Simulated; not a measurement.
Total energies of AlH2(iPr) (C₃H₉Al) from the program at PBE-D4/def2-TZVP, gas phase (1 Eh = 27.2114 eV = 2625.5 kJ/mol). The reference geometry is relaxed at r2SCAN-D4/def2-SVP.

| state | geometry | energy (Eh) |
| --- | --- | --- |
| charge 0 singlet | reference | -361.87798 |
| charge 1 doublet | reference | -361.54792 |
| free Al atom (doublet) | – | -242.22759 |
| free H atom (doublet) | – | -0.49962 |
| free C atom (triplet) | – | -37.79597 |

Question: Work out the vertical ionisation energy to the doublet.

Answer: E(charge 1 doublet) − E(charge 0 singlet) = -361.54792 − (-361.87798) = 0.33006 Eh = 8.98 eV. For comparison, −ε of the highest occupied level is 5.99 eV at this level, 2.99 eV less.

Question: What is the binding energy per atom against free atoms?

Answer: Atoms: 1 × (-242.22759) + 9 × (-0.49962) + 3 × (-37.79597) = -360.11208 Eh. Binding: -360.11208 − (-361.87798) = 1.76590 Eh = 48.05 eV, or 3.70 eV for each of 13 atoms (no zero-point energy, no counterpoise term).

Timing: of two timed runs behind this (PBE-D4/def2-TZVP single point; inputs of 13 atoms), the shorter took 0.95 s of wall time and the longer 1.6 s, on 4 threads of Intel Xeon 6975P-C. The hosts were shared, and the program was a development build.
